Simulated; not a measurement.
The numbers below are computed, except where a source is named.
Ac III, configuration [Rn] 7s1 (the NIST ground configuration).

Level of theory: scalar-relativistic Kohn-Sham, BLYP, spin-polarised, spherical densities, finite nucleus; open shells are filled with parallel spins first (spin-orbit coupling, left out, can overturn this in heavy ions); Fermi nuclear charge, rms radius 5.6697 fm (a radial shooting solver on a logarithmic mesh with Libxc functionals).

Energy parts (eV):
total: -699116.54
kinetic: 810690.52
electron-nucleus: -1758613.35
Hartree: 260926.74
exchange-correlation: -12120.44

Orbitals (lengths in bohr, moments of r in powers of bohr; <r^-3> diverges for s and p1/2):
| orbital | occ. | eigenvalue (eV) | <r> | <r^4> | <r^-3> |
|---|---|---|---|---|---|
| 1s up | 1 | -107012.7 | 0.01433 | 2.334e-07 | - |
| 1s down | 1 | -107012.7 | 0.01433 | 2.334e-07 | - |
| 2s up | 1 | -19769.54 | 0.06021 | 0.00003247 | - |
| 2s down | 1 | -19769.53 | 0.06021 | 0.00003247 | - |
| 2p up | 3 | -16614.87 | 0.05562 | 0.00002863 | 41310 |
| 2p down | 3 | -16614.86 | 0.05562 | 0.00002863 | 41310 |
| 3s up | 1 | -4940.474 | 0.1553 | 0.001149 | - |
| 3s down | 1 | -4940.468 | 0.1553 | 0.001149 | - |
| 3p up | 3 | -4056.514 | 0.1588 | 0.001339 | 9891 |
| 3p down | 3 | -4056.508 | 0.1588 | 0.001339 | 9891 |
| 3d up | 5 | -3247.535 | 0.1442 | 0.001031 | 1131 |
| 3d down | 5 | -3247.529 | 0.1442 | 0.001031 | 1131 |
| 4s up | 1 | -1237.696 | 0.3378 | 0.02374 | - |
| 4s down | 1 | -1237.686 | 0.3378 | 0.02374 | - |
| 4p up | 3 | -948.4183 | 0.3625 | 0.03253 | 2551 |
| 4p down | 3 | -948.4082 | 0.3625 | 0.03253 | 2551 |
| 4d up | 5 | -643.1472 | 0.3774 | 0.04158 | 263.8 |
| 4d down | 5 | -643.1359 | 0.3774 | 0.04158 | 263.8 |
| 4f up | 7 | -314.6917 | 0.3787 | 0.05185 | 57.69 |
| 4f down | 7 | -314.6801 | 0.3787 | 0.05185 | 57.69 |
| 5s up | 1 | -276.3845 | 0.7141 | 0.4572 | - |
| 5s down | 1 | -276.3643 | 0.7141 | 0.4571 | - |
| 5p up | 3 | -189.0063 | 0.8046 | 0.7583 | 572.0 |
| 5p down | 3 | -188.9813 | 0.8045 | 0.7580 | 572.1 |
| 5d up | 5 | -93.9934 | 0.9607 | 1.685 | 46.59 |
| 5d down | 5 | -93.9539 | 0.9605 | 1.684 | 46.61 |
| 6s up | 1 | -54.3299 | 1.593 | 11.49 | - |
| 6s down | 1 | -54.2572 | 1.592 | 11.42 | - |
| 6p up | 3 | -33.6349 | 1.949 | 26.81 | 91.42 |
| 6p down | 3 | -33.5074 | 1.941 | 26.28 | 92.10 |
| 7s up | 1 | -14.9376 | 3.687 | 318.5 | - |
| 7s down | 0 | -14.4273 | 3.693 | 322.9 | - |

The highest occupied level is 7s up at -14.938 eV. For comparison, the ionisation energy in NIST's Atomic Spectra Database is 17.44 eV (semi-empirical). In exact Kohn-Sham theory the highest level is minus the ionisation energy, but local and semilocal functionals leave it too shallow, through self-interaction and a potential that decays too fast; potentials with the right tail come closer. Spin moment in Bohr magnetons: 1.

Time and hardware: the run behind this took 0.43 s (wall time) on one thread (processor not recorded).
